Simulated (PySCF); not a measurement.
**Dipole moment and polarisability of 3-chlorobenzylamine**

3-chlorobenzylamine, C7H8ClN.
Cartesian coordinates in Å at the GFN2-xTB level; atoms count from 1:
```xyz
17
C7H8ClN angstrom
N     -2.687   -0.066    0.565
C     -1.798   -0.075   -0.590
C     -0.338    0.005   -0.211
C      0.286    1.237   -0.049
C      1.602    1.308    0.373
C      2.316    0.154    0.645
C      1.690   -1.072    0.490
Cl     2.567   -2.525    0.829
C      0.374   -1.155    0.068
H     -2.481   -0.855    1.169
H     -2.543    0.780    1.108
H     -2.070    0.776   -1.220
H     -1.993   -0.995   -1.147
H     -0.261    2.144   -0.260
H      2.079    2.270    0.490
H      3.343    0.202    0.970
H     -0.094   -2.121   -0.048
```

Level: PBE0/def2-SVPD (PySCF), static field, nuclei fixed, core orbitals frozen in the response. The polarisability tensor in these axes (au):

```
x   124.23  -9.88  12.11
y    -9.88 115.30  -4.85
z    12.11  -4.85  71.73
```

**Question.** Diagonalise the tensor; give its mean and Δα, where Δα² is half the sum of the squared differences of the eigenvalues.

**Answer.** Principal values 68.92, 109.06 and 133.28 au; mean 103.75 au = 15.37 Å³ = 17.11 × 10⁻⁴⁰ C²·m²/J; Δα = 56.31 au (54 % of the mean).

**Question.** What is the dipole moment, and where does it point?

**Answer.** (0.04, 1.56, 0.13) D, 1.56 D in size, pointing from the negative to the positive side. Measured along this direction, the outermost atoms are Cl8 at the negative end and H15 at the positive end.

**Question.** What are the principal values of the traceless quadrupole moment, Θ = ½Σq(3rr − r²1), about the centre of nuclear charge?

**Answer.** -9.29, 0.15, 9.14 D·Å. The values depend on the origin, since the dipole doesn't vanish. The electronic extent ⟨r²⟩ about the same centre is 1627 bohr², a root-mean-square distance of 2.48 Å for the 74 electrons.

**Question.** Rayleigh depolarisation ratio (linearly polarised light, static tensor)?

**Answer.** ρ = 3Δα²/(45ᾱ² + 4Δα²) = 9511.0/(484420 + 12681.4) = 0.0191.

**Question.** What would n − 1 = 2πNα be for an ideal gas of these molecules at 350 K and 1 atm, electronic part alone?

**Answer.** N = p/kT = 2.0968 × 10¹⁹ cm⁻³, so n − 1 = 2π × N × 15.37 × 10⁻²⁴ cm³ = 2026 × 10⁻⁶ at long wavelengths, for an ideal gas.

**Question.** How large is μ²/3kT at 298 K beside α?

**Answer.** In Gaussian units μ²/3kT = 19.80 Å³ against 15.37 Å³, a ratio of 1.29; the Debye molar polarisation (4π/3)N_A(α + μ²/3kT) is 88.7 cm³/mol, leaving out the vibrational part.

**Question.** Find the Langevin capture rate constant for NO+ (29.998 u) meeting this molecule (141.035 u), k = 2.342 × 10⁻⁹ cm³/s × √(α in Å³ / reduced mass in u).

**Answer.** The reduced mass is 24.74 u, so k = 1.85 × 10⁻⁹ cm³/s. The formula leaves out the permanent dipole, which adds to the capture rate.

The structure is a single GFN2-xTB conformer in the gas phase; no vibrational or solvent corrections.

Time and hardware: the TDDFT PBE0/def2-SVPD run behind this (17 atoms in its input) took 51 s (wall time) on one thread of Arm Neoverse V2, with a peak memory of 1 GiB. The host was shared, so the time is rough.
